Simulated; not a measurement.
Results of a calculation; reference values are marked as such.
The table gives one normalised radial function P(r) = r R(r) of Rn+ in [Hg] 6p5 (r in bohr). Code: a radial shooting solver on a logarithmic mesh with Libxc functionals. Model: scalar-relativistic Kohn-Sham, BLYP, spin-unpolarised, spherical densities, finite nucleus; Fermi nuclear charge, rms radius 5.6915 fm.

r	P
0.001681	0.0001
0.00226	0.0001
0.003062	0.0003
0.00415	0.0007
0.00558	0.0016
0.007562	0.0034
0.01017	0.0074
0.01378	0.0158
0.01867	0.0330
0.02511	0.0645
0.03403	0.1211
0.04575	0.2055
0.062	0.3134
0.08403	0.3975
0.113	0.3692
0.1531	0.1373
0.2075	-0.2644
0.279	-0.5667
0.3781	-0.4463
0.5084	0.1376
0.689	0.8246
0.9337	1.1080
1.255	0.8970
1.701	0.4828
2.306	0.1724
3.1	0.0399
4.201	0.0049
5.649	0.0003
7.656	0.0000

Which n and l does it have? It may be an empty orbital.

Answer. n = 5, l = 2: the number of nodes gives n - l - 1 = 2, the rise at small r (about r^(l+1), flatter next to the nucleus through relativity) gives l, and the extent must fit the shell. The curve is that of 5d. 5d: eigenvalue -55.396 eV, 2 radial nodes at r = 0.171, 0.480 bohr, <r> = 1.08 bohr, 90 % of the charge inside 1.59 bohr.

The run behind this took 0.16 s of wall time on one thread (processor not recorded).
